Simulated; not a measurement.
Problem. The mean radii <r> (bohr) of the occupied orbitals of an atom or ion are listed with their occupations. Method: scalar-relativistic Kohn-Sham, LDA (Slater exchange, VWN5 correlation), spin-polarised, spherical densities, finite nucleus; Fermi nuclear charge, rms radius of each element as measured or else 0.836 A^(1/3) + 0.57 fm; computed with a radial shooting solver on a logarithmic mesh with Libxc functionals.

orbital  occ.      <r>
1s          2  0.01323
2s          2  0.05513
2p          6  0.05150
3s          2   0.1356
3p          6   0.1376

Name the element and its charge. Open shells, if any, are filled with parallel spins first.

Solution. Z = 94, plutonium, charge +76: Pu76+ in [Ar]. The 1s radius gives Z: for a bare nucleus <r> = (2 gamma + 1)/(2Z) with gamma = sqrt(1 - (Z/c)^2), 0.01306 bohr for Z = 94, and screening makes it slightly larger (0.01323 here). The occupations add up to 18, and the charge is Z minus that.

Timing: the run behind this took 0.12 s (wall time) on one thread (processor not recorded).
